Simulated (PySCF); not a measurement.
## Electron correlation in Rn(2+) (radon, charge +2)

[Xe] 4f14 5d10 6s2 6p4, high-spin 3P determinant. Calculation: PySCF 2.14, in x2c-TZVPPall; the spin-free X2C one-electron Hamiltonian (Gaussian nucleus). Frozen: [Xe] 4f14 5d10; 6 electrons correlated.

MP2 pair energies summed by pair of shells (mhartree):

```tsv
pair	energy	share (%)
6p-6p	-36.20	47.8
6s-6p	-33.93	44.8
6s-6s	-5.57	7.4
```

Total MP2 correlation energy: -75.70 mhartree.

Same-spin part -17.27 and opposite-spin part -58.43 mhartree; SCS-MP2 scales them by 1/3 and 6/5 to -75.87 mhartree.

Spin-orbit coupling is strong in this species, so the high-spin LS determinant is a model state.
